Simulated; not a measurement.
Reactions of F₂H₂SSi (`F[SiH](F)S`).

Gas-phase electronic energies from the program, PBE0-D4/def2-TZVP geometries. CCSD(T)/CBS is the MP2 limit (def2-TZVPP, def2-QZVPP) plus CCSD(T) − MP2 in def2-TZVPP, frozen cores. This one scheme is used for every species. No spin–orbit coupling; open shells (•) take unrestricted orbitals. Elements past krypton have def2 core potentials. For Ge, I, Zr outer-core shells are correlated without core-valence functions, which leaves a few kJ/mol of doubt a bond. Scalar relativity is left out up to krypton. One conformer a species, not always the lowest.

```
                                                                           reaction  HF/CBS(def2) (kcal/mol)  CCSD(T)/CBS(def2) (kcal/mol)
                            `F[SiH](F)S` + `F[C](F)F`• → `F[SiH](F)[S]`• + `FC(F)F`                    -20.4                         -18.0
         `F[SiH](F)S` + `C=C[SiH2][S][GeH3]` → `C=C[SiH2]S[SiH](F)F` + `[SH][GeH3]`                     -1.5                           0.0
                         `F[SiH](F)S` + `[NH2][GeH3]` → `F[SiH](F)[NH][GeH3]` + H₂S                     -9.4                          -7.2
                                `F[SiH](F)S` + `[SiH3]S` → `F[SiH](F)S[SiH3]` + H₂S                     -0.7                          -2.1
`F[SiH](F)S` + `[Cl][Zr]([Cl])([Cl])[I]` → `F[SiH](S)I` + `[F][Zr]([Cl])([Cl])[Cl]`                     12.2                          10.7
                                        `F[SiH](F)S` + `C=N` → `C=N[SiH](F)F` + H₂S                     -1.6                           1.6
                                `F[SiH](F)S` + `OC(O)CF` → `FC[SiH](F)S` + `OC(O)F`                     43.5                          43.0
                                      `F[SiH](F)S` + SiH₄ → `F[SiH]([SiH3])S` + H–F                     44.7                          36.1
                    `F[SiH](F)S` + `NC(F)O[SiH2]F` → `F[SiH2]O[SiH](F)F` + `NC(F)S`                    -16.7                         -15.1
                            `F[SiH](F)S` + `N[SiH2]CF` → `N[SiH](F)S` + `FC[SiH2]F`                     -1.9                          -1.7
```

Largest T1 diagnostic: 0.016, for `[F][Zr]([Cl])([Cl])[Cl]`.

Wall-clock times of runs on species here (2 to 13 atoms): PBE0-D4/def2-TZVPP single point (29 runs), 0.15 to 11 s each on 2 to 4 threads, plus one NVIDIA H100 GPU for 2 of the runs; PBE0-D4/def2-TZVP vibrational analysis (24 runs), 1.2 s to 2.3 min each on 2 to 4 threads, plus one NVIDIA H100 GPU for one of the runs. They ran on various AMD EPYC, Arm Neoverse and Intel Xeon processors (where recorded). Some hosts and some GPUs were shared with other jobs. The program was a development build.
